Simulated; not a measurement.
Series: metal phthalocyanines. Isolated molecules, 0 K electronic values unless said otherwise. Each species was relaxed from one start; no search for lower structures was made at this level. Multiplicities of some members were assumed. In the def2 sets, heavy atoms carry core potentials.

Calculation: PBE0-D3(BJ)/def2-SVP // PBE-D3(BJ)/def2-SVP run with an electronic-structure code.

```csv
species,charge on the central atom (Mulliken) (e),HOMO (eV),HOMO–LUMO gap (eV),coordination number
"Co, multiplicity 2 (Co phthalocyanine, multiplicity 2)",0.79,–,–,4
"vanadyl, multiplicity 2",…,–,–,5
"tin(II), multiplicity 1 (tin(II) phthalocyanine)",0.83,-5.38,2.28,4
"F16, Cu",…,–,–,4
```

### Question
Fill in the missing entries.

### Answer

- vanadyl, multiplicity 2, charge on the central atom (Mulliken) (e): 1.00
- F16, Cu, charge on the central atom (Mulliken) (e): 0.69
